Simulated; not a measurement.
Results of a calculation; reference values are marked as such.
Exchange energies: the exact (Fock) value of the Kohn-Sham orbitals and density-functional approximations, in hartree. Species: Ar [Ar]; Fr4+ [Hg] 6p3. Code: a radial shooting solver on a logarithmic mesh with Libxc functionals. Model: non-relativistic Kohn-Sham, r2SCAN, spin-polarised, spherical densities, point nucleus; meta-GGA in the generalised Kohn-Sham scheme. Every spin shell is full or empty, so the densities are truly spherical. Functionals are evaluated on that one density, not self-consistently.

| functional | Ar | Fr4+ |
|---|---|---|
| exact | -30.1723 | -393.317 |
| LDA | -27.866 | -378.68 |
| PBEsol | -29.145 | -386.28 |
| revPBE | -30.110 | -392.12 |
| RPBE | -30.150 | -392.24 |
| PW91 | -30.126 | -393.29 |
| PW86 | -30.291 | -391.50 |
| OPTX | -30.191 | -400.96 |
| WC | -29.705 | -390.76 |
| SOGGA | -29.134 | -386.26 |
| G96 | -30.187 | -394.98 |
| EV93 | -30.458 | -391.06 |
| SCAN | -30.262 | -393.35 |
| MS2 | -30.179 | -390.53 |
| MVS | -30.125 | -393.49 |

Time and hardware: of two timed runs behind this, the shorter took 0.14 s of wall time and the longer 0.3 s, on one thread (processor not recorded).
